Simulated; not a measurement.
C2H5B, SMILES `B[C]C` (charge 0, multiplicity 1).

Cartesian coordinates (Å):
```xyz
8

B      1.5617     0.0140    -0.1984
C      0.1900     0.0506    -0.0663
C     -1.2261     0.0382     0.1144
H      2.0915     0.8017    -0.9272
H      2.1889    -0.7994     0.4142
H     -1.3532    -0.7943     0.8306
H     -1.6438     0.9240     0.6042
H     -1.8089    -0.2346    -0.7714
```
Charge 0, multiplicity 1.

Q: Give the natural occupations of the active orbitals, the CASSCF energy and the corrected energy for frozen-core fic-MRCISD+Q@CASSCF(2e,2o)/cc-pVTZ // B3LYP-D3(BJ)/def2-TZVP.

A: 
```json
{
 "natural_occupations": "1.96, 0.04",
 "CASSCF energy": "-103.2720 Ha",
 "corrected_energy": "-103.7237 Ha",
 "weight_of_the_reference": "0.881"
}
```
